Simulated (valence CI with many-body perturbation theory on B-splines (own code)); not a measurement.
E1 line list for Mt104+

Method: relativistic CI+MBPT: three valence electrons over a frozen Dirac-Fock core [He], a basis of 11 s, 11 p, 10 d, 8 f, 5 g, 2 h functions for each j, with the one-electron correlation potential Σ1, the two-electron term Σ2, the three-electron term Σ3, Breit, model QED; selected CI, second order for the rest, scaled by the run's own slope (own B-spline code, finite nucleus).

No measured spectrum was set against this ion. As an estimate, large intervals hold to a few tenths of a per cent, small ones and those within an open d or f shell to about a per cent.

Lines 101 to 150 of 542 in falling wavelength, among levels below 44796 eV, chosen from the strongest by gf and those to the six lowest levels. Wavelengths and rates use the calculated energies. Electric multipoles are in the length gauge, E1 and E2 with the static RPA response of the core. Weak lines are less certain than strong ones. Lines between different terms over intervals too small for the method are left out, as are lines whose strength nearly cancels.

Levels are named by their leading jj configuration (3d3/2^4 stands for four electrons in 3d with j = 3/2), which in mixed levels can hold well under half, so a name can repeat and another be missing. Letters in brackets count levels of one name in rising energy.

```csv
λ vac (nm),Upper,Lower,A (s⁻¹),log gf,Branch %
0.4179,(2s^2 5p1/2) J=1/2,(2s^2 4d3/2) J=3/2,9.01e+13,-0.33,14.7
0.4177,(2s 2p1/2 5s) J=3/2,(2s 2p1/2 4p3/2) J=5/2,1.21e+14,0.10,13.9
0.4175,(2s 2p1/2 5s) J=1/2 [a],(2s 2p1/2 4p3/2) J=3/2 [a],1.64e+14,-0.07,20.2
0.4174,(2s 2p1/2 5p1/2) J=1/2 [b],(2s 2p1/2 4d3/2) J=3/2 [b],5.00e+13,-0.58,6.0
0.4171,(2s^2 5s) J=1/2,(2s^2 4p3/2) J=3/2,1.65e+14,-0.07,19.1
0.4170,(2s 2p1/2 5s) J=1/2 [b],(2s 2p1/2 4p3/2) J=1/2,7.19e+13,-0.43,8.9
0.4168,(2s 2p1/2 5s) J=1/2 [b],(2s 2p1/2 4p3/2) J=3/2 [b],9.19e+13,-0.32,11.4
0.4156,(2s 2p3/2 3d3/2) J=5/2 [a],(2s 2p3/2 3p1/2) J=3/2 [a],3.37e+13,-0.28,0.3
0.4145,(2s 2p3/2 3d3/2) J=5/2 [a],(2s 2p3/2 3p1/2) J=5/2,3.87e+13,-0.22,0.4
0.4143,(2s 2p3/2 3d3/2) J=3/2 [b],(2s 2p3/2 3p1/2) J=3/2 [b],3.09e+13,-0.50,0.3
0.4142,(2s 2p3/2 3d3/2) J=3/2 [b],(2s 2p3/2 3p1/2) J=1/2,3.91e+13,-0.39,0.4
0.4142,(2s^2 3d3/2) J=3/2,(2s^2 3p1/2) J=1/2,6.99e+13,-0.14,0.7
0.4140,(2p1/2^2 3d3/2) J=3/2,(2p1/2^2 3p1/2) J=1/2,7.36e+13,-0.12,4.4
0.4138,(2s 2p3/2 3d3/2) J=5/2 [b],(2s 2p3/2 3p1/2) J=3/2 [b],7.26e+13,0.05,0.7
0.4138,(2s 2p3/2 3d3/2) J=3/2 [a],(2s 2p3/2 3p1/2) J=3/2 [a],5.84e+13,-0.22,0.6
0.4136,(2s 2p1/2 3p3/2) J=3/2 [b],(2s 2p1/2 3s) J=1/2 [b],5.30e+13,-0.26,4.6
0.4136,(2p1/2 2p3/2 3p3/2) J=3/2 [a],(2p1/2 2p3/2 3s) J=3/2 [b],6.12e+13,-0.20,3.3
0.4133,(2s 2p3/2 3d3/2) J=7/2,(2s 2p3/2 3p1/2) J=5/2,7.23e+13,0.17,0.8
0.4129,(2s 2p1/2 3p3/2) J=1/2,(2s 2p1/2 3s) J=1/2 [b],7.84e+13,-0.40,4.0
0.4129,(2p1/2 2p3/2 3p3/2) J=1/2 [a],(2p1/2 2p3/2 3s) J=1/2,6.01e+13,-0.51,3.0
0.4126,(2p1/2 2p3/2 3p3/2) J=3/2 [a],(2p1/2 2p3/2 3s) J=1/2,1.92e+13,-0.71,1.0
0.4123,(2p1/2 2p3/2 3d3/2) J=5/2 [a],(2p1/2 2p3/2 3p1/2) J=5/2,2.02e+13,-0.51,1.1
0.4123,(2s 2p3/2 3p3/2) J=3/2 [a],(2s 2p3/2 3s) J=3/2 [a],8.03e+13,-0.09,6.2
0.4121,(2s 2p1/2 3d3/2) J=3/2 [a],(2s 2p1/2 3p1/2) J=1/2 [a],7.01e+13,-0.15,2.4
0.4117,(2p1/2 2p3/2 3d3/2) J=5/2 [a],(2p1/2 2p3/2 3p1/2) J=3/2 [a],5.43e+13,-0.08,3.0
0.4117,(2s 2p3/2 3d3/2) J=1/2 [a],(2s 2p3/2 3p1/2) J=3/2 [a],7.51e+13,-0.42,0.8
0.4116,(2p1/2 2p3/2 3p3/2) J=7/2,(2p1/2 2p3/2 3s) J=5/2,1.02e+14,0.32,5.3
0.4114,(2s 2p1/2 3d3/2) J=5/2,(2s 2p1/2 3p1/2) J=3/2,7.41e+13,0.05,4.8
0.4112,(2s 2p3/2 3d3/2) J=1/2 [b],(2s 2p3/2 3p1/2) J=1/2,6.34e+13,-0.49,0.6
0.4111,(2p1/2 2p3/2 3p3/2) J=5/2 [a],(2p1/2 2p3/2 3s) J=3/2 [a],9.99e+13,0.18,4.8
0.4110,(2p1/2 2p3/2 3d3/2) J=3/2 [a],(2p1/2 2p3/2 3p1/2) J=3/2 [a],2.64e+13,-0.57,0.6
0.4107,(2p1/2 2p3/2 3d3/2) J=3/2 [a],(2p1/2 2p3/2 3p1/2) J=1/2,4.17e+13,-0.37,1.0
0.4107,(2s 2p3/2 3p3/2) J=5/2 [b],(2s 2p3/2 3s) J=3/2 [b],9.48e+13,0.16,5.1
0.4106,(2p1/2 2p3/2 3d3/2) J=7/2,(2p1/2 2p3/2 3p1/2) J=5/2,7.53e+13,0.18,5.8
0.4087,(2p1/2^2 3p3/2) J=3/2,(2p1/2^2 3s) J=1/2,1.04e+14,0.02,8.1
0.4086,(2s 2p1/2 3d3/2) J=3/2 [b],(2s 2p1/2 3p1/2) J=3/2,3.22e+13,-0.49,0.3
0.4085,(2p1/2 2p3/2 3d3/2) J=1/2 [a],(2p1/2 2p3/2 3p1/2) J=1/2,6.78e+13,-0.47,2.1
0.4079,(2s 2p3/2 3p3/2) J=5/2 [a],(2s 2p3/2 3s) J=3/2 [a],4.38e+13,-0.18,3.8
0.4078,(2s 2p3/2 3p3/2) J=7/2,(2s 2p3/2 3s) J=5/2,1.06e+14,0.33,71.9
0.4077,(2p1/2 2p3/2 3d3/2) J=5/2 [b],(2p1/2 2p3/2 3p1/2) J=5/2,2.05e+13,-0.51,0.2
0.4064,(2s 2p3/2 3p3/2) J=1/2 [a],(2s 2p3/2 3s) J=3/2 [a],8.72e+13,-0.36,4.1
0.4063,(2p1/2 2p3/2 3p3/2) J=5/2 [b],(2p1/2 2p3/2 3s) J=3/2 [b],5.22e+13,-0.11,2.7
0.4061,(2s 2p3/2 3p3/2) J=3/2 [b],(2s 2p3/2 3s) J=3/2 [b],4.86e+13,-0.32,2.8
0.4058,(2p1/2 2p3/2 3p3/2) J=3/2 [b],(2p1/2 2p3/2 3s) J=1/2,3.87e+13,-0.42,1.8
0.4055,(2s 2p1/2 3p3/2) J=3/2 [a],(2s 2p1/2 3s) J=1/2 [a],9.75e+13,-0.02,18.0
0.4052,(2s^2 3p3/2) J=3/2,(2s^2 3s) J=1/2,1.08e+14,0.03,59.8
0.4052,(2s 2p1/2 3p3/2) J=5/2,(2s 2p1/2 3s) J=3/2,1.08e+14,0.20,71.0
0.4049,(2s 2p3/2 3p3/2) J=3/2 [a],(2s 2p3/2 3s) J=5/2,2.17e+13,-0.67,1.7
0.4043,(2p1/2 2p3/2 3p3/2) J=5/2 [b],(2p1/2 2p3/2 3s) J=5/2,5.32e+13,-0.11,2.7
0.4035,(2p1/2 2p3/2 3p3/2) J=3/2 [b],(2p1/2 2p3/2 3s) J=3/2 [a],4.43e+13,-0.36,2.1
```

Time and hardware: the calculation behind this took 42 s on one thread of AMD EPYC 9R45 (Zen 5). The host was shared, so the time is rough.
